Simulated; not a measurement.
All-electron atom: At in [Hg] 6p5.

Calculated with a radial shooting solver on a logarithmic mesh with Libxc functionals: scalar-relativistic Kohn-Sham, PBE, spin-polarised, spherical densities, point nucleus; open shells are filled with parallel spins first (spin-orbit coupling, left out, can overturn this in heavy ions).

Energy parts (eV):
| part | energy |
|---|---|
| total | -622268.12 |
| kinetic | 711421.15 |
| electron-nucleus | -1559745.27 |
| Hartree | 237243.58 |
| exchange-correlation | -11187.57 |

Orbitals (lengths in bohr, moments of r in powers of bohr; <r^-3> diverges for s and p1/2; r(90%) holds 90 % of the orbital's charge):
orbital  occ.  eigenvalue (eV)  <r^-3>      <r>   <1/r>  r(90%)
1s up       1        -95944.83       -  0.01528   107.4  0.0281
1s down     1        -95944.82       -  0.01528   107.4  0.0281
2s up       1        -17393.49       -  0.06428   25.25   0.100
2s down     1        -17393.49       -  0.06428   25.25   0.100
2p up       3        -14787.45   34190  0.05883   21.86  0.0961
2p down     3        -14787.43   34190  0.05883   21.86  0.0961
3s up       1        -4243.789       -   0.1659   9.346   0.243
3s down     1        -4243.779       -   0.1659   9.346   0.243
3p up       3        -3504.731    8043   0.1685   8.373   0.252
3p down     3        -3504.720    8043   0.1685   8.373   0.252
3d up       5        -2786.954   952.5   0.1528   7.833   0.237
3d down     5        -2786.943   952.5   0.1528   7.833   0.237
4s up       1        -999.5447       -   0.3632   4.043   0.520
4s down     1        -999.5274       -   0.3632   4.043   0.520
4p up       3        -757.6056    2019   0.3884   3.612   0.562
4p down     3        -757.5872    2019   0.3884   3.612   0.562
4d up       5        -488.6777   213.6   0.4064   3.255   0.603
4d down     5        -488.6569   213.6   0.4064   3.255   0.603
4f up       7        -194.4827   44.99   0.4178   2.883   0.657
4f down     7        -194.4594   44.99   0.4177   2.883   0.657
5s up       1        -186.5304       -   0.7885   1.742    1.12
5s down     1        -186.4804       -   0.7885   1.742    1.12
5p up       3        -116.8328   409.2   0.8951   1.498    1.28
5p down     3        -116.7852   409.2   0.8949   1.498    1.28
5d up       5         -39.6569   30.83    1.124   1.169    1.67
5d down     5         -39.5514   30.93    1.121   1.171    1.67
6s up       1         -19.6119       -    1.956  0.6598    2.84
6s down     1         -19.0917       -    1.950  0.6629    2.83
6p up       3          -6.9358   39.52    2.625  0.4850    3.93
6p down     2          -6.3523   39.31    2.647  0.4827    3.98

The highest occupied level is 6p down at -6.352 eV. For comparison, the ionisation energy in NIST's Atomic Spectra Database is 9.318 eV (measured). In exact Kohn-Sham theory the highest level is minus the ionisation energy, but local and semilocal functionals leave it too shallow, through self-interaction and a potential that decays too fast; potentials with the right tail come closer. Summed over all electrons, <r^2> = 76.48 bohr^2, which gives a Langevin (diamagnetic) susceptibility term of -60.6 x 10^-6 cm^3/mol. The density falls to 0.001 e/bohr^3 at r = 4.66 bohr.

Time and hardware: the run behind this needed 0.26 s of wall time on one thread (processor not recorded).
